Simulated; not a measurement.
A set of 12 reactions (ligand exchange), with CCSD(T)/CBS values in kJ/mol:

| reaction | ΔE |
| --- | --- |
| `Cl[SiH](Cl)C[CH2][GeH3]` + H–F → `F[SiH](Cl)Cl` + `C[CH2][GeH3]` | -135.8 |
| `[Li][OH]` + `CNC` → `[Li][N](C)C` + H₂O | 92.3 |
| `CC[SiH2][SiH3]` + `[OH][GeH]([F])[SH]` → `[OH][GeH]([F])[S][SiH3]` + `CC[SiH3]` | -61.6 |
| `[NH2][Ga]([NH2])[NH2]` + HBr → `[NH2][Ga]([NH2])[Br]` + NH₃ | -104.0 |
| `[SiH3]C[SiH](Cl)Cl` + `O[SiH2]O` → `O[SiH2]O[SiH](Cl)Cl` + `C[SiH3]` | -110.8 |
| `[OH][W]([F])([F])(=[S])[Cl]` + H–F → `[F][W]([F])([F])(=[S])[Cl]` + H₂O | -79.3 |
| `[CH3][SnH]([AlH2])[SiH3]` + `O[AsH2]` → `[SiH3]O[AsH2]` + `[CH3][SnH2][AlH2]` | -56.7 |
| `[OH][W]([F])([F])(=[S])[Cl]` + H–F → `[OH][W]([F])([F])([F])=[S]` + HCl | -65.5 |
| `C[S][Al]([NH2])[F]` + H₂Te → `[NH2][Al]([F])[TeH]` + CH₃SH | -12.9 |
| `CO[SiH](O)Cl` + `O[SiH3]` → `CO[SiH](Cl)O[SiH3]` + H₂O | -22.6 |
| `C=CS[SiH2]N` + `[OH][SnH3]` → `N[SiH2][O][SnH3]` + `C=CS` | -62.8 |
| `Cl[SiH](Cl)C[CH2][GeH3]` + HI → `Cl[SiH](Cl)I` + `C[CH2][GeH3]` | -77.2 |

Calculated with an electronic-structure code (gas phase, PBE0-D4/def2-TZVP geometries, no zero-point term in ΔE). CBS: MP2 limit from def2 TZ/QZ plus the TZ coupled-cluster correction, frozen cores. This one scheme is used for every species. DFT in def2-TZVPP. Elements past krypton have def2 core potentials. For As, Br, Ga, Ge, I, Li, Sn, Te, W outer-core shells are correlated without core-valence functions, which leaves a few kJ/mol of doubt a bond. Scalar relativity is left out up to krypton. One conformer a species, not always the lowest.

Problem. Give the mean, mean absolute and largest difference (level minus CCSD(T)/CBS, kJ/mol) for: PBE-D4, r2SCAN-D4, ωB97X-V, PBE, r2SCAN, HF/def2-TZVPP, MP2/def2-TZVPP, CCSD(T)/def2-TZVPP, HF/def2-QZVPP, MP2/def2-QZVPP, SCS-MP2/def2-QZVPP, HF/CBS(def2), MP2/CBS(def2), CCSD/CBS(def2). (An estimate is asked.)

Solution. The calculation gave: 
| level | mean | mean absolute | largest |
| --- | --- | --- | --- |
| PBE-D4 | 4.3 | 8.7 | 18.7 |
| r2SCAN-D4 | -2.8 | 6.6 | -20.7 |
| ωB97X-V | -3.2 | 6.9 | -28.3 |
| PBE | 2.9 | 9.7 | 17.6 |
| r2SCAN | -3.4 | 7.3 | -21.7 |
| HF/def2-TZVPP | -16.2 | 18.4 | -44.2 |
| MP2/def2-TZVPP | 1.3 | 4.7 | 18.8 |
| CCSD(T)/def2-TZVPP | -0.1 | 3.2 | 9.9 |
| HF/def2-QZVPP | -17.1 | 18.9 | -44.1 |
| MP2/def2-QZVPP | 1.1 | 4.9 | 22.0 |
| SCS-MP2/def2-QZVPP | -1.6 | 4.5 | -10.3 |
| HF/CBS(def2) | -17.2 | 19.0 | -44.1 |
| MP2/CBS(def2) | 1.4 | 5.9 | 24.3 |
| CCSD/CBS(def2) | -2.6 | 3.2 | -10.8 |

The largest T1 diagnostic in the set is 0.022, for `[OH][W]([F])([F])(=[S])[Cl]` (customary mark 0.02).

CCSD(T)/CBS is a level of theory with its own doubt, and the functionals carry their triple-zeta basis error, so these figures describe this set and don't rank the functionals.

Wall times of runs on species here (2 to 14 atoms): PBE-D4/def2-TZVPP single point (41 runs), 0.2 to 19 s each on 2 to 4 threads, plus one NVIDIA H100 GPU for 3 of the runs; CCSD(T)/def2-QZVPP single point (12 runs), 0.75 s to 5.6 min each on 2 to 4 threads, plus one NVIDIA H100 GPU for one of the runs; PBE0-D4/def2-TZVP relaxation (41 runs), 0.65 s to 3.2 min each on 2 to 4 threads, plus one NVIDIA H100 GPU for 4 of the runs; PBE0-D4/def2-TZVP vibrational analysis (34 runs), 0.8 s to 5.5 min each on 2 to 4 threads, plus one NVIDIA H100 GPU for one of the runs. They ran on various AMD EPYC, Arm Neoverse and Intel Xeon processors (where recorded). Some hosts and some GPUs were shared, so the times are rough. The program was a development build.
